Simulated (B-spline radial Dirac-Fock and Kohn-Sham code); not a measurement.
**Electron momentum distribution of Bh¹⁰³⁺: Compton profiles**

System: bohrium as Bh¹⁰³⁺, configuration [He] 2s2 (predicted ground configuration).

Input of the calculation (task.json; shells as n, l, electrons):

```json
{"items": [{
  "Z": 107,
  "q": 103,
  "cfg": [[1, 0, 2], [2, 0, 2]],
  "A": 270,
  "rrms": 5.9733,
  "do": ["scatter"],
  "s": [0.0, 0.05, 0.1, 0.15, 0.2, 0.25, 0.3, 0.35, 0.4, 0.45, 0.5, 0.6, 0.7, 0.8, 0.9, 1.0, 1.1, 1.2, 1.4, 1.6, 1.8, 2.0, 2.5, 3.0, 3.5, 4.0, 5.0, 6.0],
  "pz": [0, 0.1, 0.14, 0.19, 0.27, 0.38, 0.53, 0.74, 1.0, 1.4, 2.0, 2.8, 3.9, 5.5, 7.7, 11.0, 15.0, 21.0, 29.0, 41.0, 57.0],
  "hv_scatter": [5000, 8047.8, 10000, 17479.3, 50000, 200000, 500000, 1000000]
}]}
```

Launch: `python xray_run.py task.json out`

Model: the impulse approximation on Dirac-Fock orbitals of the configuration average with a finite nucleus. Program: a radial finite-basis atomic code. pz is in atomic units of momentum; subshell profiles are per electron, for a selection of subshells; open shells are spread over both j values by their weights.

| pz | J total | J 1s1/2 | J 2s1/2 |
| --- | --- | --- | --- |
| 7.7 | 0.04745 | 0.00561 | 0.0181 |
| 11 | 0.04373 | 0.00555 | 0.0163 |
| 15 | 0.03834 | 0.00546 | 0.0137 |
| 21 | 0.02984 | 0.00526 | 0.00966 |
| 29 | 0.02033 | 0.00493 | 0.00523 |
| 41 | 0.01210 | 0.00434 | 0.00171 |
| 57 | 0.008096 | 0.00348 | 0.000563 |

Q: What is the peak value J(0), and which subshell contributes most to it?

A: J(0) = 0.05145. The 2s1/2 subshell gives the largest part, 78 %.

Mean momentum ⟨p⟩ by subshell (a.u.): 1s1/2 156, 2s1/2 57.2.
